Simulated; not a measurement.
Gas-phase electronic energies from the program, PBE0-D4/def2-TZVP geometries. CBS: MP2 limit from def2 TZ/QZ plus the TZ coupled-cluster correction, frozen cores. Functionals use def2-TZVPP. Each species was taken in one conformer, which may not be the lowest.

Consider the formal exchange of groups at the Si–C bond: `N=CC([SiH3])Cl` + `Cl[SiH]1C=C1` → `[SiH3][Si]1(Cl)C=C1` + `N=CCCl`.

`N=CC([SiH3])Cl`:

Cartesian coordinates in Å:
```
N -0.020 2.211 0.543
C 0.302 1.304 -0.273
C 0.680 -0.103 0.064
Si -0.805 -1.280 -0.106
Cl 1.960 -0.696 -1.041
H 0.054 1.889 1.511
H 0.269 1.532 -1.341
H 1.082 -0.157 1.078
H -1.843 -0.863 0.872
H -1.329 -1.176 -1.488
H -0.349 -2.661 0.182
```

`Cl[SiH]1C=C1`:

Z-matrix (Å, degrees):
```
Si
C 1 1.787
C 1 1.787 2 44.1
Cl 1 2.048 2 122.2 3 104.8
H 1 1.473 2 124.7 3 -106.2
H 2 1.083 1 157.1 3 -176.9
H 3 1.083 1 157.2 2 176.9
```

`[SiH3][Si]1(Cl)C=C1`:

Z-matrix (Å, degrees):
```
Si
Si 1 2.323
H 1 1.486 2 109.8
H 1 1.486 2 108.7 3 120.1
H 1 1.486 2 109.7 3 -119.9
Cl 2 2.065 1 108.8 3 58.9
C 2 1.799 1 125.4 3 -94.0
C 2 1.799 1 125.4 3 -148.2
H 7 1.083 2 156.2 1 77.6
H 8 1.083 2 156.1 1 -77.6
```

`N=CCCl`:

Cartesian coordinates in Å:
```
N -1.496 0.376 0.662
C -0.568 -0.423 0.382
C 0.726 -0.152 -0.328
Cl 0.925 1.537 -0.818
H -1.266 1.316 0.329
H -0.677 -1.472 0.679
H 0.792 -0.770 -1.226
H 1.565 -0.412 0.320
```

CCSD(T)/CBS gives -20.8 kJ/mol.

(1) Another level gave -26.3 kJ/mol. Which?
A. B2PLYP/def2-TZVPP
B. MP2/def2-TZVPP
C. r2SCANh-D4/def2-TZVPP
D. PBE0-D4/def2-TZVPP

Largest T1 diagnostic among the species: 0.012.

Answers

(1) C. r2SCANh-D4 -26.3, B2PLYP -21.3, PBE0-D4 -31.9, MP2/def2-TZVPP -16.2 kJ/mol.

Leaving LDA and LC-ωPBE aside and taking each functional with its dispersion term where it has one, the values, not all of them listed here, spread over 15.9 kJ/mol, from PBE-D4 to ωB97M-V. At CCSD(T), def2-SVP lies +3.4 kJ/mol from the extrapolated value and def2-TZVPP −0.1 kJ/mol.

CCSD(T)/CBS has its own doubt, a few kJ/mol and more with outer-core shells, so smaller differences from it don't rank the levels.

Wall times of runs on species here (7 to 11 atoms): PBE-D4/def2-TZVPP single point (4 runs), 2 to 3 s each; LC-wPBE/def2-TZVPP single point (4 runs), 2.4 to 3.2 s each; r2SCANh-D4/def2-TZVPP single point (4 runs), 4.8 to 6.5 s each; B97M-V/def2-TZVPP single point (4 runs), 9.5 to 10 s each; PBE0-D4/def2-TZVP relaxation (4 runs), 19 to 39 s each; PBE0-D4/def2-TZVP vibrational analysis (4 runs), 92 s to 3.1 min each. They ran on 2 to 4 threads of various Arm Neoverse and Intel Xeon processors (where recorded). Some hosts were shared with other jobs. The program was a development build.
